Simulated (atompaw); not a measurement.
## Plane-wave convergence, PAW (atompaw) potential for Am

atompaw 4.2.0.5 input, output lines left out:

```
Am 95
GGA-PBE scalarrelativistic loggrid 2001 logderivrange -6 5 276
7 7 6 5 0 0
7 1 0
6 2 1
5 3 6
0 0 0
c
c
c
c
c
v
v
c
c
c
c
v
v
c
c
c
v
c
v
3
2.40 2.12 2.04 1.94
n
n
y
0.25
n
y
-0.1
n
custom rrkj vanderbiltortho sinc
bessel
1.82
1.78
2.12
2.40
2.40
2.40
2.40
2.40
```

The pseudo-atom Hamiltonian at the reference potential is diagonalised in spherical Bessel functions j_l(qr) that vanish at 20 bohr, with q² up to the cutoff. All-electron valence levels (Ry): 6s -3.9712, 7s -0.3271, 6p -1.8621, 7p -0.0822, 6d -0.1543, 5f -0.4405.

**Question.** How do the lowest levels (Ry) of each channel move with the cutoff, and are there ghosts?

**Answer.**

```
cutoff (Ry)     s #1     s #2     p #1     p #2    p #3     d #1    d #2     f #1    f #2  Σ f·Δε (mRy)
          8  -3.9031  -0.3237  -1.8014  -0.0712  0.0540  -0.1281  0.0524  -0.0754  0.0964        2724.4
         12  -3.9633  -0.3269  -1.8502  -0.0776  0.0515  -0.1505  0.0506  -0.3504  0.0958         632.0
         15  -3.9691  -0.3270  -1.8601  -0.0807  0.0504  -0.1533  0.0504  -0.4162  0.0957         163.5
         21  -3.9710  -0.3270  -1.8619  -0.0821  0.0498  -0.1543  0.0504  -0.4382  0.0957          16.3
         25  -3.9710  -0.3270  -1.8619  -0.0821  0.0498  -0.1543  0.0504  -0.4401  0.0956           4.4
         35  -3.9711  -0.3270  -1.8621  -0.0822  0.0498  -0.1544  0.0504  -0.4404  0.0956           1.0
         40  -3.9712  -0.3270  -1.8621  -0.0822  0.0498  -0.1544  0.0504  -0.4405  0.0956           0.6
         50  -3.9712  -0.3271  -1.8621  -0.0822  0.0498  -0.1544  0.0504  -0.4405  0.0956           0.4
        400  -3.9712  -0.3271  -1.8621  -0.0822  0.0498  -0.1544  0.0504  -0.4405  0.0956           0.0
```

Result: no extra level below or beside the all-electron valence levels (s, p, d, f tested); 10 mRy is reached at 25 Ry and 1 mRy at 40 Ry.

Time and hardware: the atompaw run behind this took 15 s on one thread (processor not recorded).
